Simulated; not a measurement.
At37+, 48 electrons, occupied as [Kr] 4d10 4f2. Method: scalar-relativistic Kohn-Sham, SCAN, spin-polarised, spherical densities, finite nucleus; open shells are filled with parallel spins first (spin-orbit coupling, left out, can overturn this in heavy ions); meta-GGA in the generalised Kohn-Sham scheme; Fermi nuclear charge, rms radius 5.5391 fm; computed with a radial shooting solver on a logarithmic mesh with Libxc functionals.

Radial electron density D(r) = 4 pi r^2 rho(r):

r (bohr),D(r) (e/bohr),spin D(r)
0.001217,19.34,-0.000149
0.001373,22.74,-0.000174
0.00156,26.93,-0.000205
0.001759,31.42,-0.000238
0.001983,36.49,-0.000275
0.002236,42.18,-0.000316
0.002521,48.47,-0.000361
0.002842,55.36,-0.000410
0.003205,62.78,-0.000461
0.003613,70.63,-0.000515
0.004074,78.76,-0.000571
0.004593,86.96,-0.000628
0.005179,94.96,-0.000684
0.005839,102.4,-0.000740
0.006584,109.0,-0.000798
0.007423,114.3,-0.000858
0.00837,118.0,-0.000928
0.009437,119.9,-0.00102
0.01073,119.7,-0.00115
0.01209,117.6,-0.00133
0.01363,114.3,-0.00159
0.01537,110.6,-0.00197
0.01733,107.4,-0.00248
0.01954,106.1,-0.00314
0.02204,107.8,-0.00394
0.02484,113.2,-0.00482
0.02801,122.4,-0.00566
0.03158,134.3,-0.00626
0.03561,146.9,-0.00625
0.04015,157.4,-0.00512
0.04527,163.1,-0.00205
0.05104,162.3,0.00435
0.05755,155.2,0.0166
0.06489,144.3,0.0395
0.07375,133.7,0.0851
0.08315,129.2,0.162
0.09375,132.3,0.297
0.1057,141.0,0.521
0.1192,149.5,0.878
0.1344,150.4,1.41
0.1515,139.1,2.14
0.1708,117.2,3.07
0.1926,92.22,4.16
0.2172,73.92,5.27
0.2448,67.78,6.20
0.2761,71.74,6.73
0.3113,77.65,6.70
0.3509,76.81,6.06
0.3957,65.81,4.91
0.4461,47.79,3.52
0.5071,27.91,2.13
0.5717,13.85,1.15
0.6446,5.601,0.523
0.7268,1.813,0.197
0.8195,0.4605,0.0602
0.9239,0.08961,0.0144
1.042,0.01301,0.00263
1.175,0.001367,0.000352

D(r) has 4 maxima, at r = 0.00998, 0.0475, 0.128, 0.327 bohr, and minima at 0.0195, 0.0838, 0.245 bohr, inside which lie 1.87, 10.97, 29.35 electrons.

Run time: the run behind this needed 0.23 s of wall time on one thread (processor not recorded).
